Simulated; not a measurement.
All-electron atom: Fm3+ in [Rn] 5f10 7s1 (not the ground configuration). Calculated with a radial shooting solver on a logarithmic mesh with Libxc functionals: scalar-relativistic Kohn-Sham, BLYP, spin-polarised, spherical densities, finite nucleus; open shells are filled with parallel spins first (spin-orbit coupling, left out, can overturn this in heavy ions); Fermi nuclear charge, rms radius 5.89 fm (estimated from 0.836 A^(1/3) + 0.57 fm).

Unscreened Slater integrals over Kohn-Sham orbitals (hartree). They are taken over the spin-up orbitals.

\begin{tabular}{lr}
integral & value \\ \hline
F0(7s,7s) & 0.31815 \\
F0(7s,5f) & 0.39914 \\
G3(7s,5f) & 0.023957 \\
F0(7s,6p) & 0.38058 \\
G1(7s,6p) & 0.045138 \\
F0(7s,6s) & 0.39168 \\
G0(7s,6s) & 0.018640 \\
F0(5f,5f) & 0.88665 \\
F2(5f,5f) & 0.44375 \\
F4(5f,5f) & 0.29117 \\
F6(5f,5f) & 0.21434 \\
F0(5f,6p) & 0.68060 \\
F2(5f,6p) & 0.29377 \\
G2(5f,6p) & 0.17875 \\
G4(5f,6p) & 0.13455 \\
F0(5f,6s) & 0.78938 \\
G3(5f,6s) & 0.23749 \\
F0(6p,6p) & 0.59456 \\
F2(6p,6p) & 0.32597 \\
F0(6p,6s) & 0.65060 \\
G1(6p,6s) & 0.39867 \\
F0(6s,6s) & 0.73533 \\
\end{tabular}

Derived for the open shells (J is the average intra-shell exchange parameter used in DFT+U). 5f: F4/F2 = 0.656, F6/F2 = 0.483, J = (286 F2 + 195 F4 + 250 F6)/6435 = 0.03687 hartree.

Cost: the run behind this took 0.47 s (wall time) on one thread (processor not recorded).
